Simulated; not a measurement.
Ionisation ladder of rutherfordium, from Rf4+ to Rf12+. Each ion is in the ground configuration listed by NIST, and IE = E(next ion) - E(this ion). Calculated with a radial shooting solver on a logarithmic mesh with Libxc functionals: scalar-relativistic Kohn-Sham, SCAN, spin-polarised, spherical densities, finite nucleus; open shells are filled with parallel spins first (spin-orbit coupling, left out, can overturn this in heavy ions); meta-GGA in the generalised Kohn-Sham scheme; Fermi nuclear charge, rms radius 5.95 fm (estimated from 0.836 A^(1/3) + 0.57 fm).

[
 {"species": "Rf4+", "configuration": "[Rn] 5f14", "E (hartree)": "-38463.7923", "IE, Delta-SCF (eV)": "65.836", "-e(HOMO) (eV)": "56.518", "HOMO": "5f", "<r> HOMO (bohr)": "0.929", "IE, NIST (eV)": "64", "kind": "theory", "error (eV)": "+1.836"},
 {"species": "Rf5+", "configuration": "[Rn] 5f13", "E (hartree)": "-38461.3729", "IE, Delta-SCF (eV)": "85.098", "-e(HOMO) (eV)": "75.240", "HOMO": "5f down", "<r> HOMO (bohr)": "0.906", "IE, NIST (eV)": "77", "kind": "theory", "error (eV)": "+8.098"},
 {"species": "Rf6+", "configuration": "[Rn] 5f12", "E (hartree)": "-38458.2456", "IE, Delta-SCF (eV)": "105.36", "-e(HOMO) (eV)": "95.028", "HOMO": "5f down", "<r> HOMO (bohr)": "0.886", "IE, NIST (eV)": "102", "kind": "theory", "error (eV)": "+3.4"},
 {"species": "Rf7+", "configuration": "[Rn] 5f11", "E (hartree)": "-38454.3736", "IE, Delta-SCF (eV)": "126.54", "-e(HOMO) (eV)": "115.76", "HOMO": "5f down", "<r> HOMO (bohr)": "0.867", "IE, NIST (eV)": "119", "kind": "theory", "error (eV)": "+7.5"},
 {"species": "Rf8+", "configuration": "[Rn] 5f10", "E (hartree)": "-38449.7235", "IE, Delta-SCF (eV)": "148.56", "-e(HOMO) (eV)": "137.38", "HOMO": "5f down", "<r> HOMO (bohr)": "0.850", "IE, NIST (eV)": "146", "kind": "theory", "error (eV)": "+2.5"},
 {"species": "Rf9+", "configuration": "[Rn] 5f9", "E (hartree)": "-38444.2641", "IE, Delta-SCF (eV)": "171.36", "-e(HOMO) (eV)": "159.81", "HOMO": "5f down", "<r> HOMO (bohr)": "0.834", "IE, NIST (eV)": "169", "kind": "theory", "error (eV)": "+2.4"},
 {"species": "Rf10+", "configuration": "[Rn] 5f8", "E (hartree)": "-38437.9667", "IE, Delta-SCF (eV)": "194.87", "-e(HOMO) (eV)": "179.48", "HOMO": "6p down", "<r> HOMO (bohr)": "1.24", "IE, NIST (eV)": "193", "kind": "theory", "error (eV)": "+1.9"},
 {"species": "Rf11+", "configuration": "[Rn] 5f7", "E (hartree)": "-38430.8053", "IE, Delta-SCF (eV)": "226.54", "-e(HOMO) (eV)": "199.27", "HOMO": "6p down", "<r> HOMO (bohr)": "1.22", "IE, NIST (eV)": "225", "kind": "theory", "error (eV)": "+1.5"},
 {"species": "Rf12+", "configuration": "[Rn] 5f6", "E (hartree)": "-38422.4800", "IE, Delta-SCF (eV)": "251.89", "-e(HOMO) (eV)": "220.20", "HOMO": "6p down", "<r> HOMO (bohr)": "1.19", "IE, NIST (eV)": "244", "kind": "theory", "error (eV)": "+7.9"}
]

Reference values: NIST Atomic Spectra Database (exp. = measured, semi-emp. = semi-empirical, theory = theoretical value adopted there). The ionisation energy per charge of the ion left behind rises most, in proportion, at Rf5+ ([Rn] 5f13), from 13.167 to 14.183 eV. Open shells are spherical and high-spin; term and fine-structure splittings are not resolved. Spin-orbit splitting is averaged out at the scalar-relativistic level.

Timing: 10 timed runs behind this needed 0.32 to 0.37 s of wall time each (median 0.34 s), on one thread (processor not recorded).
